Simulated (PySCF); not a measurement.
Gas-phase reaction: 4 InH + 2 CH3OCH3 ⇌ 2 InH3 + CH3COOH + 2 InCH3

Computed with PySCF and rigid-rotor harmonic-oscillator thermochemistry at 1 bar. † marks an energy on the PBE0/def2-TZVP geometry and frequencies. CCSD(T) freezes the core. All species are closed-shell singlets. B3LYP is the form with VWN-RPA correlation. In: scalar-relativistic def2 core potential, no spin-orbit coupling. InH, InH3, InCH3: computed as isolated molecules; such fragments, hydroxides, amides, oligomers or adducts are transient or little studied in the gas. CCSD(T) isn't extrapolated to the basis-set limit; its ΔH°(298 K) is -142.6 kJ in def2-SVP and -168.3 kJ in def2-TZVPP. The harmonic model lacks anharmonicity and excited electronic states, which grow with temperature; levels with a mode under 35 cm⁻¹ are left out. Internal rotation in CH3OCH3, CH3COOH is treated as a harmonic vibration of one conformer, which makes the entropy rough.

ΔH° and ΔS° at 298 K: B3LYP/def2-TZVP† -116 kJ, -94 J/K; CCSD(T)/def2-SVP† -143 kJ, -94 J/K; CCSD(T)/def2-TZVPP† -168 kJ, -94 J/K.

Problem. With the heat capacities included, give log10 K (1 bar) at 1000, 1200, 1400, 1800, 2000 K from B3LYP/def2-TZVP†, CCSD(T)/def2-SVP†, CCSD(T)/def2-TZVPP†.

Solution. 
| T (K) | B3LYP/def2-TZVP† | CCSD(T)/def2-SVP† | CCSD(T)/def2-TZVPP† |
|---|---|---|---|
| 1000 | 1.8 | 3.2 | 4.5 |
| 1200 | 0.9 | 2.1 | 3.2 |
| 1400 | 0.3 | 1.3 | 2.3 |
| 1800 | -0.5 | 0.3 | 1.0 |
| 2000 | -0.8 | -0.1 | 0.6 |
